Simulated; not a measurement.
Reactions of ClH6SbSi2, SMILES `[SiH3][Sb]([SiH3])[Cl]`.

Program: an electronic-structure code. Geometries: PBE0-D4/def2-TZVP. ΔE: electronic, gas phase. CCSD(T)/CBS is the MP2 limit (def2-TZVPP, def2-QZVPP) plus CCSD(T) − MP2 in def2-TZVPP, frozen cores. This one scheme is used for every species. def2 core potentials past Kr. For Sb outer-core shells are correlated without core-valence functions, which leaves a few kJ/mol of doubt a bond. One conformer a species, not always the lowest.

| reaction | HF/CBS(def2) (kJ/mol) | CCSD(T)/CBS(def2) (kJ/mol) |
| --- | --- | --- |
| `[SiH3][Sb]([SiH3])[Cl]` + H–F → `[F][Sb]([SiH3])[SiH3]` + HCl | 38 | 50 |
| `[SiH3][Sb]([SiH3])[Cl]` + `CC(=N)[SiH3]` → `C/C([SiH3])=N\[SiH3]` + `[SiH3][SbH][Cl]` | -2 | 19 |
| `[SiH3][Sb]([SiH3])[Cl]` + `CCO` → `CC[O][Sb]([SiH3])[Cl]` + SiH₄ | 15 | 16 |
| `[SiH3][Sb]([SiH3])[Cl]` + `OC(O)(O)F` → `[F][Sb]([SiH3])[Cl]` + `OC(O)(O)[SiH3]` | 23 | 10 |
| `[SiH3][Sb]([SiH3])[Cl]` + `CO[SiH](N)O` → `CO[SiH](N)O[SiH3]` + `[SiH3][SbH][Cl]` | -97 | -63 |
| `[SiH3][Sb]([SiH3])[Cl]` + H₂ → `[SiH3][SbH][Cl]` + SiH₄ | -15 | 23 |
| `[SiH3][Sb]([SiH3])[Cl]` → `[SiH3][SbH][Cl]` + `[SiH2]` | 246 | 279 |
| `[SiH3][Sb]([SiH3])[Cl]` + `CN[SiH2]Cl` → `CN([SiH3])[SiH2]Cl` + `[SiH3][SbH][Cl]` | -22 | -9 |
| `[SiH3][Sb]([SiH3])[Cl]` + `F[SiH]1BC1` → `F[SiH]1CB1[SiH3]` + `[SiH3][SbH][Cl]` | 23 | 25 |
| `[SiH3][Sb]([SiH3])[Cl]` + H₂ → `[SiH3][SbH][SiH3]` + HCl | 28 | 41 |

Largest T1 diagnostic: 0.014, for `[F][Sb]([SiH3])[SiH3]`.

Wall-clock times of runs on species here (2 to 14 atoms): CCSD(T)/def2-QZVPP single point (5 runs), 0.15 to 12 s each on 2 threads; PBE0-D4/def2-TZVP vibrational analysis (18 runs), 0.15 s to 6 min each on 2 to 4 threads, plus one NVIDIA H100 GPU for one of the runs. They ran on various AMD EPYC, Arm Neoverse and Intel Xeon processors (where recorded). Some hosts and some GPUs were shared with other jobs. The program was a development build.
